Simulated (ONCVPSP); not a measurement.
Hardness and transferability of assorted potentials

Generated with ld1.x 7.5 (TM, RRKJ, ultrasoft, PAW), atompaw 4.2 or ONCVPSP 4.0.1. The cutoff is in Ry: for ld1.x and atompaw files where the sum of valence levels is converged to 10 mRy in a Bessel basis, for ONCV files where the hardest occupied wave has 1 mHa per electron of residual kinetic energy. The error is the largest all-electron minus pseudo excitation energy over each file’s own four to seven test configurations (ionisations up to +4, promotions, holes and added fractions of an electron), all of which were solved. The labels leave out finer settings (local radius, basis sizes, second energies), which also bear on the numbers. Spin-polarised tests are not counted. The rows are a selection from randomly drawn settings: files with unsolved tests, undetermined cutoffs or missed reference levels are left out.

A true bound ghost makes a file unfit for plane-wave use even where its test errors are small: the radial tests pick states by their node count and pass the ghost by.

```tsv
element	potential	cutoff (Ry)	largest error (meV)	bound ghosts
P	ONCV, LDA (Perdew-Wang 92), scalar-relativistic, rc 1.65/1.90/2.10 (spd), local smoothed, core correction no, reference 3s2 3p2, qcut 4.3/3.7/5.1, projectors 2/2/2	19	+85	none
V	ONCV, PBE, scalar-relativistic, rc 2.35/2.40/2.05 (spd), local smoothed, core correction no, reference 3d3 4s2, qcut 2.2/3.1/7.9, projectors 2/2/3	47	+384	none
Mn	ONCV, PBE, fully relativistic, rc 1.70/1.10/1.60 (spd), local smoothed, core correction yes, reference 3s2 3p6 3d5 4s1.5, qcut 7.9/9.8/9.5, projectors 2/1/1	70	+10	none
Mn	ONCV, PBEsol, scalar-relativistic, rc 2.75/0.85/1.75 (spd), local smoothed, core correction yes, reference 3p6 3d5 4s2, qcut 1.8/8.1/10.2, projectors 2/2/2	178	-321	s
Fe	ONCV, PBEsol, scalar-relativistic, rc 1.25/1.10/1.80 (spd), local smoothed, core correction yes, reference 3s2 3p6 3d6 4s2, qcut 8.7/13/10.5, projectors 3/2/2	74	-400	none
Ga	ONCV, LDA (Perdew-Wang 92), scalar-relativistic, rc 1.80/2.60 (sp), local smoothed, core correction no, reference 4s2 4p0.5, qcut 3.9/2.7, projectors 2/3	14	+108	none
Se	ONCV, PBE, fully relativistic, rc 0.80/0.95/0.55/1.00 (spdf), local smoothed, core correction yes, reference 3s2 3p6 3d10 4s2 4p4, qcut 12.9/15.5/20.8/12.1, projectors 2/2/3/3	769	+22	none
```

Question: Fill in the row for Mn: ONCV, LDA (Perdew-Wang 92), scalar-relativistic, rc 2.15/1.95/0.90 (spd), local d, core correction yes, reference 3d5 4s2, qcut 3.5/4.6/11.7, projectors 2/1/0.

Answer: cutoff 577 Ry, largest error -457 meV, bound ghosts: s, p.

Question: Fill in the row for Th: ONCV, PBE, scalar-relativistic, rc 2.30/2.80/3.90/3.70 (spdf), local smoothed, core correction no, reference 6s2 6p6 6d2 7s1 7p1, qcut 5.8/5.8/3.9/3, projectors 2/2/2/2.

Answer: cutoff 22 Ry, largest error +1045 meV, bound ghosts: none.

Run times: 9 timed runs behind this needed 3.4 to 17 s of wall time each (median 4.8 s), on one thread (processor not recorded).
